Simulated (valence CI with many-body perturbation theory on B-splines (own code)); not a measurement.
Forbidden lines of Rn⁸⁰⁺

Level of theory: valence CI with perturbative core correlation (CI+MBPT): four valence electrons over a frozen Dirac-Fock core [He], radial functions for each j: 11 s, 11 p, 9 d, 7 f, 5 g, 2 h, 1 i, with the one-electron correlation potential Σ1 (screened to all orders), the two-electron term Σ2, the three-electron term Σ3, Breit, model QED; selected single and double excitations, second order for the rest (own B-spline code, finite nucleus).

No measured spectrum was set against this ion. As an estimate, large intervals hold to a few tenths of a per cent, small ones and those within an open d or f shell to about a per cent.

Lines 1 to 50 of 61 in falling wavelength, among levels below 19430 eV, chosen from the decays that carry over 1 % of a level's rate. Wavelengths and rates use the calculated energies. Electric multipoles are in the length gauge, E1 and E2 with the static RPA response of the core. Weak lines are less certain than strong ones. Lines between different terms over intervals too small for the method are left out, as are lines whose strength nearly cancels. The highest levels of a list are the least certain.

Levels are named by their leading jj configuration (3d3/2^4 stands for four electrons in 3d with j = 3/2), which in mixed levels can hold well under half, so a name can repeat and another be missing. Letters in brackets count levels of one name in rising energy.

```
λ vac (Å)                           Upper                       Lower  Type   A (s⁻¹)  Branch %
    4.370      (2s 2p1/2 2p3/2^2) J=2 [a]      (2s 2p1/2^2 2p3/2) J=2    M1  1.57e+11       1.1
    4.320          (2s^2 2p1/2 2p3/2) J=1          (2s^2 2p1/2^2) J=0    M1  1.39e+11     100.0
    4.294          (2s^2 2p1/2 2p3/2) J=2          (2s^2 2p1/2^2) J=0    E2  1.43e+09     100.0
    4.263              (2s^2 2p3/2^2) J=2      (2s^2 2p1/2 2p3/2) J=2    M1  1.08e+11      20.7
    4.238              (2s^2 2p3/2^2) J=2      (2s^2 2p1/2 2p3/2) J=1    M1  1.07e+11      20.5
    4.126              (2s^2 2p3/2^2) J=0      (2s^2 2p1/2 2p3/2) J=1    M1  2.28e+11      41.0
    1.027          (2s 2p1/2^2 3p1/2) J=0      (2s 2p1/2^2 2p3/2) J=1    M1  2.86e+11       2.5
    1.020          (2s^2 2p3/2 3p1/2) J=2          (2s^2 2p3/2^2) J=0    E2  1.39e+12       8.9
    1.018          (2s^2 2p1/2 3p1/2) J=1      (2s^2 2p1/2 2p3/2) J=2    E2  3.62e+12      43.6
    1.018          (2s^2 2p1/2 3p1/2) J=1      (2s^2 2p1/2 2p3/2) J=2    M1  2.43e+11       2.9
    1.018          (2s 2p1/2^2 3p1/2) J=0      (2s 2p1/2^2 2p3/2) J=2    E2  7.20e+12      63.7
    1.016          (2s^2 2p1/2 3p1/2) J=1      (2s^2 2p1/2 2p3/2) J=1    E2  3.62e+12      43.6
    1.013          (2s^2 2p3/2 3p1/2) J=1          (2s^2 2p3/2^2) J=2    E2  3.65e+12      21.2
    1.013          (2s^2 2p3/2 3p1/2) J=1          (2s^2 2p3/2^2) J=2    M1  2.41e+11       1.4
    1.013          (2s^2 2p3/2 3p1/2) J=2          (2s^2 2p3/2^2) J=2    E2  5.06e+12      32.6
    1.012          (2s^2 2p1/2 3p1/2) J=0      (2s^2 2p1/2 2p3/2) J=2    E2  7.18e+12      50.5
    1.011          (2s^2 2p1/2 3p1/2) J=0      (2s^2 2p1/2 2p3/2) J=1    M1  2.81e+11       2.0
   0.9614      (2s 2p1/2 2p3/2 3p3/2) J=4  (2s 2p1/2 2p3/2^2) J=2 [b]    E2  1.84e+11       2.4
   0.9596          (2s^2 2p3/2 3d5/2) J=4  (2s 2p1/2 2p3/2^2) J=2 [b]    E2  1.17e+11       1.7
   0.9526      (2s 2p1/2 2p3/2 3p3/2) J=4      (2s 2p1/2 2p3/2^2) J=3    E2  1.43e+12      18.7
   0.9516  (2s 2p1/2 2p3/2 3p3/2) J=0 [b]  (2s 2p1/2 2p3/2^2) J=2 [b]    E2  4.16e+12       5.1
   0.9515  (2s 2p1/2 2p3/2 3p3/2) J=3 [a]  (2s 2p1/2 2p3/2^2) J=2 [a]    E2  2.35e+12       3.3
   0.9515          (2s^2 2p3/2 3p3/2) J=2          (2s^2 2p3/2^2) J=0    E2  1.49e+12       6.0
   0.9508          (2s^2 2p3/2 3d5/2) J=4      (2s 2p1/2 2p3/2^2) J=3    E2  9.55e+11      13.7
   0.9505  (2s 2p1/2 2p3/2 3p3/2) J=1 [d]  (2s 2p1/2 2p3/2^2) J=2 [b]    E2  2.35e+12       1.7
   0.9501  (2s 2p1/2 2p3/2 3p3/2) J=1 [d]  (2s 2p1/2 2p3/2^2) J=1 [a]    E2  2.11e+12       1.5
   0.9499          (2s 2p1/2^2 3p3/2) J=2      (2s 2p1/2^2 2p3/2) J=2    E2  2.44e+12       1.4
   0.9495          (2s^2 2p1/2 3p3/2) J=2      (2s^2 2p1/2 2p3/2) J=2    E2  2.56e+12      16.5
   0.9494          (2s^2 2p1/2 3p3/2) J=1      (2s^2 2p1/2 2p3/2) J=2    E2  1.84e+12      15.4
   0.9492      (2s 2p1/2 2p3/2 3p3/2) J=4  (2s 2p1/2 2p3/2^2) J=2 [a]    E2  9.17e+10       1.2
   0.9486          (2s^2 2p3/2 3p3/2) J=3          (2s^2 2p3/2^2) J=2    E2  2.93e+12      12.5
   0.9485          (2s^2 2p3/2 3p3/2) J=1          (2s^2 2p3/2^2) J=2    E2  2.94e+12      11.5
   0.9482          (2s^2 2p1/2 3p3/2) J=2      (2s^2 2p1/2 2p3/2) J=1    E2  1.11e+12       7.2
   0.9481          (2s^2 2p1/2 3p3/2) J=1      (2s^2 2p1/2 2p3/2) J=1    E2  1.85e+12      15.5
   0.9433          (2s^2 2p3/2 3p3/2) J=0          (2s^2 2p3/2^2) J=2    E2  7.48e+12      24.1
   0.9396  (2s 2p1/2 2p3/2 3p3/2) J=0 [b]  (2s 2p1/2 2p3/2^2) J=2 [a]    E2  1.01e+12       1.2
   0.9277      (2s 2p1/2 2p3/2 3p3/2) J=4          (2s^2 2p3/2^2) J=2    M2  1.08e+11       1.4
   0.9260          (2s^2 2p3/2 3d5/2) J=4          (2s^2 2p3/2^2) J=2    M2  1.66e+11       2.4
   0.7814  (2s 2p1/2 2p3/2 3p3/2) J=3 [a]      (2s 2p1/2^2 2p3/2) J=2    E2  1.07e+12       1.5
   0.7798      (2s 2p1/2 2p3/2 3p3/2) J=4      (2s 2p1/2^2 2p3/2) J=2    E2  1.43e+12      18.6
   0.7786          (2s^2 2p3/2 3d5/2) J=4      (2s 2p1/2^2 2p3/2) J=2    E2  2.66e+12      38.1
   0.7779  (2s 2p1/2 2p3/2 3p3/2) J=1 [d]      (2s 2p1/2^2 2p3/2) J=1    E2  2.39e+12       1.7
   0.7775          (2s^2 2p1/2 3p3/2) J=2          (2s^2 2p1/2^2) J=0    E2  3.74e+12      24.1
   0.7775          (2s^2 2p1/2 3p3/2) J=1          (2s^2 2p1/2^2) J=0    M1  1.68e+11       1.4
   0.7759          (2s^2 2p3/2 3p3/2) J=3      (2s^2 2p1/2 2p3/2) J=2    E2  1.90e+12       8.1
   0.7759          (2s^2 2p3/2 3p3/2) J=1      (2s^2 2p1/2 2p3/2) J=2    E2  4.09e+12      16.1
   0.7751          (2s^2 2p3/2 3p3/2) J=3      (2s^2 2p1/2 2p3/2) J=1    E2  2.81e+12      12.0
   0.7750          (2s^2 2p3/2 3p3/2) J=1      (2s^2 2p1/2 2p3/2) J=1    E2  4.70e+11       1.8
   0.7741          (2s^2 2p3/2 3p3/2) J=2      (2s^2 2p1/2 2p3/2) J=2    E2  3.27e+12      13.1
   0.7732          (2s^2 2p3/2 3p3/2) J=2      (2s^2 2p1/2 2p3/2) J=1    E2  1.41e+12       5.7
```

Run time: the calculation behind this took 3.4 min (wall time) on one thread of Arm Neoverse V2. The host was shared with other jobs, which can slow a run.
